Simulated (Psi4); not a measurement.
Psi4 was given this input:
```
memory 2 GB

molecule mol {
1 1
Si    1.070506   -0.624528    0.041337
Si   -0.945683    0.497519   -0.028809
H     2.025848    0.517458   -0.115249
H    -1.737688    1.747244   -0.124543
H    -2.035677   -0.486568    0.064397
}

set {
  basis 6-31g
  reference rhf
}

energy('scf')
print_variables()
```

**Question.** What is the computed total energy (HF/6-31G in Psi4)?

**Answer.** -579.1264 Eh

**Question.** Give the nuclear repulsion energy at the level HF/6-31G.

**Answer.** 67.2923 Eh

**Question.** Give the number of basis functions at the level HF/6-31G.

**Answer.** 32
